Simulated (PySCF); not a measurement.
Compound: (FGaNMe)3 ring, C3H9F3Ga3N3.
Geometry (PBE0-D3(BJ)/def2-SVP, Å), atoms numbered from 1 in this order:
```
atom  x, y, z in Å
Ga1    0.712    1.567   -0.521
F2     1.444    3.088   -1.000
N3     1.610    0.019   -0.878
C4     2.885    0.038   -1.592
Ga5    0.856   -1.550   -0.331
F6     1.721   -3.055   -0.596
N7    -0.747   -1.602    0.537
C8    -1.339   -2.873    0.950
Ga9   -1.597   -0.020    0.855
F10   -3.127   -0.037    1.715
N11   -0.886    1.585    0.357
C12   -1.587    2.838    0.628
H13    2.759   -0.134   -2.675
H14    3.391    1.010   -1.478
H15    3.571   -0.738   -1.218
H16   -0.565   -3.613    1.209
H17   -1.962   -3.321    0.156
H18   -1.984   -2.748    1.834
H19   -0.881    3.676    0.740
H20   -2.175    2.777    1.558
H21   -2.288    3.109   -0.181
```

NICS = −σ at a ghost point: NICS(0) at the centroid of the ring atoms, NICS(1) 1 Å to either side along the normal of their mean plane, zz for the tensor component along that normal. Level: GIAO B3LYP/pcSseg-1 (pcSseg-2 on Ga) (PySCF, non-relativistic, gas phase) on the PBE0-D3(BJ)/def2-SVP geometry, one conformer. Spin–orbit coupling is left out although an atom past zinc is present.

Ring bond lengths (Å): Ga1–N3 1.824, N3–Ga5 1.825, Ga5–N7 1.824, N7–Ga9 1.824, Ga9–N11 1.824, N11–Ga1 1.824.

Task: What do the NICS probes read (ppm)?

Result: 
```csv
ring,type,NICS(0),"NICS(1), two faces","NICS(1)zz, two faces",rms pucker (Å),"centre to ring atoms, mean (Å)"
Ga1–N3–Ga5–N7–Ga9–N11,6-membered ring with 3 Ga and 3 N,-6.0,-3.4 / -3.4,4.5 / 4.4,0.01,1.82
```

Task: What do they say, and how far can they be read as aromaticity?

Result: 
- Ga1–N3–Ga5–N7–Ga9–N11: mean NICS(1)zz 4.5 ppm, deshielded.

Task: What field does 7.05 T along the ring normal induce along that normal at the second NICS(1) probe listed for ring Ga1–N3–Ga5–N7–Ga9–N11, 1 Å off the ring?

Result: NICSzz × B0 = 4.4 ppm × 7.05 T = 31 μT, along the applied field.

Task: How do the values depend on the level or the medium?

Result: 
```json
{"level": "B3LYP/pcSseg-1 (pcSseg-2 on Ga), gas", "NICS(0), Ga1–N3–Ga5–N7–Ga9–N11": "-6.0", "mean NICS(1)zz, Ga1–N3–Ga5–N7–Ga9–N11": "4.5"}
{"level": "PBE/pcSseg-1 (pcSseg-2 on Ga), gas", "NICS(0), Ga1–N3–Ga5–N7–Ga9–N11": "-6.3", "mean NICS(1)zz, Ga1–N3–Ga5–N7–Ga9–N11": "4.1"}
{"level": "PBE0/pcSseg-1 (pcSseg-2 on Ga), gas", "NICS(0), Ga1–N3–Ga5–N7–Ga9–N11": "-6.0", "mean NICS(1)zz, Ga1–N3–Ga5–N7–Ga9–N11": "4.5"}
```

The geometry is the same throughout.

Wall-clock times with 21 atoms in the input: B3LYP/pcSseg-1 Ga:pcSseg-2 NMR shielding, 1.9 min; PBE/pcSseg-1 Ga:pcSseg-2 NMR shielding, 2 min; PBE0/pcSseg-1 Ga:pcSseg-2 NMR shielding, 2.3 min. They ran on 2 threads of Intel Xeon Platinum 8375C. Each time covers all that its run computed. The machines were shared with other jobs.
